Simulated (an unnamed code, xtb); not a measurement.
Ranking isomers of CHAlNSe

8 gas-phase structures of CHAlNSe, found in a search over its isomers (lower ones may exist). Each was relaxed with GFN2-xTB:

A. `[AlH][N]=C=[Se]`, a doublet
B. a doublet given by its coordinates
C. `C1=[N][Al][Se]1`, a doublet
D. `N#[C][AlH][Se]`, a doublet
E. `[Al][N]=C[Se]`, a doublet
F. a doublet given by its coordinates
G. `[Se][Al]1[CH]=[N]1`, a doublet
H. `[Se]=[C]1[NH][Al]1`, a doublet

B (Å):

| atom | x (Å) | y (Å) | z (Å) |
| --- | --- | --- | --- |
| C | -0.0940 | -4.9841 | 2.1622 |
| Al | -0.6583 | -2.1395 | 2.9239 |
| N | -0.2743 | -3.8484 | 2.4181 |
| Se | 0.2644 | -0.1906 | 1.9573 |
| H | -0.5489 | 0.5526 | 2.9055 |

Close contacts (Å): C1–N3 1.18, Al2–N3 1.82, Al2–Se4 2.36, Se4–H5 1.45.

F (Å):

```yaml
atoms:
  - { symbol: C, position_ang: [-1.3994, -3.1916, 0.6826] }
  - { symbol: Al, position_ang: [-0.0616, -1.7986, 2.9656] }
  - { symbol: N, position_ang: [-0.8897, -2.6353, 1.5834] }
  - { symbol: Se, position_ang: [2.1262, -2.1658, 3.5135] }
  - { symbol: H, position_ang: [-1.0278, -0.8481, 3.6730] }
```

Close contacts (Å): C1–N3 1.18, Al2–N3 1.82, Al2–Se4 2.29, Al2–H5 1.53.

Q: Make a reasoned guess at their ranking by r2SCAN-D4/def2-SVP single-point energy.

A: Calculated order at r2SCAN-D4/def2-SVP: B (0.0), F (0.2), D (2.2), A (5.3), C (9.4), G (11.0), H (21.6), E (29.7) kcal/mol. Less than 1 kcal/mol parts B and F, so the order within that pair means little. CCSD(T)/def2-SVP + ΔMP2/def2-TZVPP after further relaxation puts F lowest instead.

Energies above the lowest of each column, in kcal/mol; the last columns are at PBE0-D3(BJ)/def2-SVP geometries and were run for some of them only (a dash: not run or not comparable):

```csv
structure,GFN2-xTB,HF/STO-3G,r2SCAN-D4/def2-SVP,PBE0-D3(BJ)/def2-SVP,CCSD(T)/def2-SVP + ΔMP2/def2-TZVPP
B,27.4,27.1,0.0,0.0,1.8
F,0.7,0.0,0.2,0.0,0.0
D,6.1,2.6,2.2,0.6,0.5
A,0.0,47.6,5.3,8.1,–
C,12.0,45.5,9.4,8.9,–
G,11.0,66.2,11.0,–,–
H,28.4,74.4,21.6,–,–
E,20.5,69.5,29.7,–,–
```

CCSD(T)/def2-SVP + ΔMP2/def2-TZVPP puts F lowest of those it was run on, with D within 1 kcal/mol; GFN2-xTB picks A. CCSD(T)/def2-SVP + ΔMP2/def2-TZVPP orders those it was run on as F (0.0), D (0.5), B (1.8) kcal/mol. Less than 1 kcal/mol parts F and D, so the order within that pair means little. Some further structures that were screened fall inside this span and aren't listed. Flexible structures stand in one conformer each, not always the lowest. Frequencies (PBE0-D3(BJ)/def2-SVP) were run for B, D, F alone. Open shells are spin-unrestricted, some with notable spin contamination. ΔMP2 is the change of the MP2 energy from the smaller to the larger basis.

Over these structures GFN2-xTB departs from r2SCAN-D4/def2-SVP by 7.0 kcal/mol on average once a common shift is removed. The r2SCAN-D4/def2-SVP energy: about 6.6 s on a shared host (unnamed code).

Hardware used for the timed runs behind this: one thread of Arm Neoverse V1. The machines were shared, and the unnamed code was a development build.
